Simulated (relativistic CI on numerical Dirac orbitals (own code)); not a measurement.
## Electric-dipole transitions in No²⁺

Computed by Dirac-Coulomb-Breit CI, orbitals from a KLI potential per configuration, model QED, valence Slater integrals scaled by 0.85, P86 correlation energy added to each configuration (own radial code, finite nucleus).

CI space (outside the closed core [Xe] 4f14 5d10 6s2): 5f14 6p6, 5f13 6p6 7s, 5f13 6p6 6d, 5f13 6p6 7p, 5f13 6p6 8s, 5f14 6p5 6d, 5f13 6p6 6f, 5f13 6p6 7d, 5f13 6p6 8p, 5f13 6p6 8d, 5f13 6p6 7f, 5f13 6p6 5g. Double excitations out of closed p, d and f shells are left out; levels of such configurations are missing from the list, as are those of other unlisted configurations, and high levels can miss mixing partners.

```tsv
λ vac (nm)	Lower	Upper	A (s⁻¹)	E lower (eV)	E upper (eV)
86.375	5f13 6p6 6d 3H°_5 [5]	5f13 6p6 7f 1I_6 [113]	1.20e+09	5.8762	20.2304
107.82	5f13 6p6 6d 3H°_4 [17]	5f13 6p6 6f 3I_5 [87]	1.86e+09	8.0858	19.5850
108.31	5f13 6p6 6d 3H°_5 [5]	5f13 6p6 6f 1I_6 [57]	1.92e+09	5.8762	17.3234
111.70	5f13 6p6 6d 3H°_6 [7]	5f13 6p6 6f 3I_7 [58]	2.02e+09	6.2259	17.3252
113.33	5f13 6p6 6d 3H°_5 [20]	5f13 6p6 6f 3I_6 [90]	1.97e+09	8.6560	19.5957
118.25	5f13 6p6 6d 3G°_5 [15]	5f13 6p6 6f 3H_6 [65]	1.55e+09	6.9130	17.3979
185.06	5f13 6p6 7p 3G_4 [27]	5f13 6p6 7d 3H°_5 [41]	9.48e+08	9.2696	15.9694
186.00	5f13 6p6 7s 3F°_4 [2]	5f13 6p6 7p 3F_4 [31]	5.38e+08	4.3815	11.0472
188.32	5f13 6p6 7s 1F°_3 [3]	5f13 6p6 7p 3F_4 [31]	3.48e+08	4.4633	11.0472
190.70	5f13 6p6 7s 1F°_3 [3]	5f13 6p6 7p 1F_3 [30]	7.11e+08	4.4633	10.9648
191.74	5f13 6p6 7s 3F°_4 [2]	5f13 6p6 7p 3G_5 [28]	9.58e+08	4.3815	10.8478
193.04	5f13 6p6 7s 3F°_3 [12]	5f13 6p6 7p 3G_4 [35]	9.00e+08	6.7242	13.1469
193.44	5f13 6p6 7s 1F°_3 [3]	5f13 6p6 7p 1D_2 [29]	9.75e+08	4.4633	10.8727
234.70	5f13 6p6 7p 3G_5 [28]	5f13 6p6 7d 3H°_6 [44]	8.55e+08	10.8478	16.1305
235.26	5f13 6p6 7p 3G_4 [35]	5f13 6p6 7d 3H°_5 [78]	8.48e+08	13.1469	18.4171
237.65	5f13 6p6 7p 3F_4 [31]	5f13 6p6 7d 3G°_5 [48]	5.56e+08	11.0472	16.2644
253.65	5f13 6p6 7s 3F°_4 [2]	5f13 6p6 7p 3G_4 [27]	1.43e+08	4.3815	9.2696
255.63	5f13 6p6 7s 3F°_4 [2]	5f13 6p6 7p 3D_3 [26]	3.77e+08	4.3815	9.2315
257.96	5f13 6p6 7s 1F°_3 [3]	5f13 6p6 7p 3G_4 [27]	2.81e+08	4.4633	9.2696
268.25	5f13 6p6 6d 3H°_6 [7]	5f13 6p6 7p 3G_5 [28]	2.27e+08	6.2259	10.8478
365.37	5f13 6p6 6d 3H°_5 [5]	5f13 6p6 7p 3G_4 [27]	9.01e+07	5.8762	9.2696
398.42	5f13 6p6 6f 1I_6 [57]	5f13 6p6 5g 1K°_7 [128]	4.94e+08	17.3234	20.4352
398.54	5f13 6p6 6f 3I_5 [87]	5f13 6p6 5g 3K°_6 [164]	4.91e+08	19.5850	22.6959
398.72	5f13 6p6 6f 3I_7 [58]	5f13 6p6 5g 3K°_8 [127]	4.98e+08	17.3252	20.4348
399.96	5f13 6p6 6f 3I_6 [90]	5f13 6p6 5g 3K°_7 [163]	4.96e+08	19.5957	22.6956
405.42	5f13 6p6 6f 1H_5 [64]	5f13 6p6 5g 1I°_6 [134]	4.18e+08	17.3914	20.4496
406.18	5f13 6p6 6f 1G_4 [66]	5f13 6p6 5g 1H°_5 [138]	3.26e+08	17.4007	20.4531
406.31	5f13 6p6 6f 3H_6 [65]	5f13 6p6 5g 3I°_7 [133]	4.27e+08	17.3979	20.4493
406.60	5f13 6p6 6f 3H_5 [99]	5f13 6p6 5g 3I°_6 [169]	4.36e+08	19.6603	22.7095
915.70	5f13 6p6 7d 3H°_5 [41]	5f13 6p6 6f 1I_6 [57]	3.58e+07	15.9694	17.3234
```

Terms are leading LS components. Brackets give the number of a level in order of energy, since labels repeat. The list gives strong lines, with weight on those to low levels, without lines whose two gauges differ by over a factor of 2.5, among the lowest 180 of 185 levels, so that lines to higher ones, which can be the strongest, are missing, and without lines across small gaps between configurations, and without 12 lines that miss the measured interval by over 3.5 %, start from a term whose rates miss tabulated ones by over 60 %, have gauges far apart or, lacking measured levels, span too small a gap for the errors found; lines with a level outside our table were not tested and can miss by more. Levels whose partners in the same complex of configurations lie outside the list can be far off, and so can their lines. Rates are taken at the computed energies, electric ones in the length gauge.

For a near-neutral ion this model can misplace configurations by up to about 10,000 cm⁻¹ (more where the count of f electrons changes) and terms by 10 to 25 % of their spread. Rates follow the energies as ν³ (E1, M1) or ν⁵ (E2), so they and the lifetimes can be off by large factors. The fine structure of a lone outer electron comes out too small, for d and f at times inverted, and misplaced configurations move strength between like terms.

LS names give the leading component of a level, which can be under half, so a name can repeat, a term be missing and a line seem to break the LS rules.

Timing: the calculation behind this took 2.5 s on one thread of Intel Xeon Platinum 8375C (Ice Lake). The host was shared with other jobs, which can slow a run.
